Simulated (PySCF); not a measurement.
Values are calculated unless marked as measured or tabulated.
## C2H8ClGeSi

C2H8ClGeSi is a small molecule (built as: Si site whose three back bonds go to CH3, GeH3, Cl; end group CH2), neutral, doublet. The structure, one conformer, was relaxed in the gas phase by PBE0-D3(BJ)/def2-SVP. No frequency run checks that it is a minimum.

SMILES: [CH2][Si](C)(Cl)[GeH3]

| atom | x (Å) | y (Å) | z (Å) |
| --- | --- | --- | --- |
| Si1 | -0.156 | -0.641 | -0.014 |
| C2 | 0.326 | -1.032 | -1.780 |
| Ge3 | 1.275 | 1.023 | 0.925 |
| Cl4 | 0.112 | -2.354 | 1.158 |
| C5 | -1.915 | -0.116 | 0.113 |
| H6 | 0.185 | -0.142 | -2.413 |
| H7 | -0.298 | -1.847 | -2.177 |
| H8 | 1.381 | -1.337 | -1.840 |
| H9 | 1.120 | 2.356 | 0.165 |
| H10 | 0.924 | 1.265 | 2.404 |
| H11 | 2.751 | 0.586 | 0.834 |
| H12 | -2.412 | 0.448 | -0.684 |
| H13 | -2.509 | -0.268 | 1.020 |

EPR values by unrestricted B3LYP, IGLO-III on C Cl Si, def2-TZVP-core on Ge, pcH-1 on H (-core: s and p functions uncontracted, three tight s functions added).

(1) Predict g and the largest hyperfine couplings. Where does the spin sit?

(2) How do the isotropic couplings move with BHandHLYP?

Results:

(1) g = 2.0004, 2.0025, 2.0029. The spin sits on C5 (102 %, bonded to 1 Si + 2 H) by Mulliken populations.
```tsv
atom	isotope	isotropic (MHz)	dipolar, principal values (MHz)
C5	13C	74.6	-72.7, -72.5, 145.2
H13	1H	-56.5	-35.2, -1.0, 36.2
H12	1H	-56.2	-35.2, -0.9, 36.1
Si1	29Si	46.1	-3.5, 1.3, 2.1
H11	1H	33.4	-1.1, -0.2, 1.3
Ge3	73Ge	-24.4	-4.7, 2.1, 2.6
```

(2) C5 74.6 to 96.1 MHz, H13 -56.5 to -66.2 MHz, H12 -56.2 to -65.9 MHz, Si1 46.1 to 57.8 MHz.

Hyperfine couplings lack scalar relativity, which matters from Cu on.

Cost: of two timed runs behind this (inputs of 13 atoms), the shorter took 3.9 min of wall time and the longer 4.3 min, on one thread of Arm Neoverse V1. The hosts were shared with other jobs, which can slow a run.
